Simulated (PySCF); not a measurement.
Isomers of C4H10ClPSi2, one GFN2-xTB conformer each. Single-point energies are computed at PBE0/pcSseg-1 (PySCF, gas phase, no added dispersion term), electronic only.

| SMILES | GFN2-xTB relative energy (kcal/mol) |
| --- | --- |
| C=C1[C@@H](Cl)[SiH2]C[Si@@H]1P | 13.6 |
| C#CCC[Si@H](P)[SiH2]Cl | 9.3 |
| C=C/C(=C\[SiH3])[Si@H](P)Cl | 0.0 |
| P[Si@@H]1CC(Cl)=CC[SiH2]1 | 5.2 |
| C[C@@H](Cl)[Si@@H](P)C#C[SiH3] | 30.7 |
| C=C/C(=C/[SiH3])[Si@H](P)Cl | 1.0 |
| C#C[C@@H](C)[Si@@H](Cl)[SiH2]P | 10.0 |

Conformers: `[CH2:1]=[C:2]1[C@@H:3]([Cl:4])[SiH2:5][CH2:6][Si@@H:7]1[PH2:8]` with C6–Si7–P8–H 171° and 78°, C1–C2–C3–Cl4 114°, C2–C3–Si5–C6 -36°, C3–Si5–C6–Si7 15°, Si5–C6–Si7–P8 118°; `[CH:1]#[C:2][CH2:3][CH2:4][Si@H:5]([PH2:6])[SiH2:7][Cl:8]` with C2–C3–C4–Si5 61°, C3–C4–Si5–P6 41°, C4–Si5–P6–H -84° and -177°, C4–Si5–Si7–Cl8 -142°; `[CH2:1]=[CH:2]/[C:3](=[CH:4]\[SiH3:5])[Si@H:6]([PH2:7])[Cl:8]` with C1–C2–C3–C4 -179°, C2–C3–Si6–P7 -178°, C3–Si6–P7–H 47° and -46°; `[PH2:1][Si@@H:2]1[CH2:3][C:4]([Cl:5])=[CH:6][CH2:7][SiH2:8]1` with H–P1–Si2–C3 85° and 177°, P1–Si2–C3–C4 -177°, Si2–C3–C4–Cl5 -115°, C4–C6–C7–Si8 -64°, C6–C7–Si8–Si2 48°; `[CH3:1][C@@H:2]([Cl:3])[Si@@H:4]([PH2:5])[C:6]#[C:7][SiH3:8]` with C1–C2–Si4–P5 -52°, C2–Si4–P5–H -80° and -173°; `[CH2:1]=[CH:2]/[C:3](=[CH:4]/[SiH3:5])[Si@H:6]([PH2:7])[Cl:8]` with C1–C2–C3–C4 -158°, C2–C3–Si6–P7 -100°, C3–Si6–P7–H 73° and 166°; `[CH:1]#[C:2][C@@H:3]([CH3:4])[Si@@H:5]([Cl:6])[SiH2:7][PH2:8]` with C2–C3–Si5–Cl6 175°, C3–Si5–Si7–P8 -176°, Si5–Si7–P8–H 46° and -47°.

Task: What does PBE0/pcSseg-1 give for the same structures?

Result: 
| SMILES | PBE0/pcSseg-1 E (Eh) | PBE0/pcSseg-1 (kcal/mol) | GFN2-xTB (kcal/mol) | point group |
| --- | --- | --- | --- | --- |
| C=C/C(=C\[SiH3])[Si@H](P)Cl | -1538.18933 | 0.0 | 0.0 | C1 |
| P[Si@@H]1CC(Cl)=CC[SiH2]1 | -1538.18748 | 1.2 | 5.2 | C1 |
| C=C/C(=C/[SiH3])[Si@H](P)Cl | -1538.18686 | 1.6 | 1.0 | C1 |
| C=C1[C@@H](Cl)[SiH2]C[Si@@H]1P | -1538.18610 | 2.0 | 13.6 | C1 |
| C#C[C@@H](C)[Si@@H](Cl)[SiH2]P | -1538.17378 | 9.8 | 10.0 | C1 |
| C#CCC[Si@H](P)[SiH2]Cl | -1538.16973 | 12.3 | 9.3 | C1 |
| C[C@@H](Cl)[Si@@H](P)C#C[SiH3] | -1538.14459 | 28.1 | 30.7 | C1 |

Both levels put the same isomer lowest; measured from each level's own lowest isomer, the values differ by up to 11.6 kcal/mol (C=C1[C@@H](Cl)[SiH2]C[Si@@H]1P: 13.6 against 2.0). As drawn, the lowest has a C=C bond outside aromatic rings, which the highest lacks; the highest has a C≡C bond, which the lowest lacks. Neighbours under 2.5 kcal/mol apart (C=C/C(=C\[SiH3])[Si@H](P)Cl and P[Si@@H]1CC(Cl)=CC[SiH2]1; P[Si@@H]1CC(Cl)=CC[SiH2]1 and C=C/C(=C/[SiH3])[Si@H](P)Cl; C=C/C(=C/[SiH3])[Si@H](P)Cl and C=C1[C@@H](Cl)[SiH2]C[Si@@H]1P) can change places with a better method, another conformer or zero-point energy. C=C/C(=C\[SiH3])[Si@H](P)Cl and C=C/C(=C/[SiH3])[Si@H](P)Cl are stereoisomers, 1.6 kcal/mol apart in the conformers taken.

Task: Which frontier levels, dipoles and rotational constants go with these structures?

Result: 
```
                        SMILES  HOMO (eV, PBE0/pcSseg-1)  LUMO (eV)  dipole (D)        A, B, C (MHz)
   C=C/C(=C\[SiH3])[Si@H](P)Cl                     -7.32      -1.76        2.05   1184, 629.1, 456.0
     P[Si@@H]1CC(Cl)=CC[SiH2]1                     -6.71      -0.37        2.44   1332, 657.7, 479.7
   C=C/C(=C/[SiH3])[Si@H](P)Cl                     -7.23      -1.69        2.22  934.6, 844.0, 629.2
C=C1[C@@H](Cl)[SiH2]C[Si@@H]1P                     -7.57      -0.90        0.98   1579, 694.6, 604.9
C#C[C@@H](C)[Si@@H](Cl)[SiH2]P                     -7.36      -0.60        1.12   1195, 619.0, 462.4
        C#CCC[Si@H](P)[SiH2]Cl                     -7.36      -0.49        2.02   1256, 608.2, 502.2
C[C@@H](Cl)[Si@@H](P)C#C[SiH3]                     -7.65      -0.93        2.07   1612, 413.4, 365.2
```

Cost: 7 timed runs behind this (PBE0/pcSseg-1 NMR shielding; inputs of 18 atoms) took 47 to 98 s of wall time each (median 49 s), on one thread of Arm Neoverse N1 or Arm Neoverse V1. The hosts were shared with other jobs.
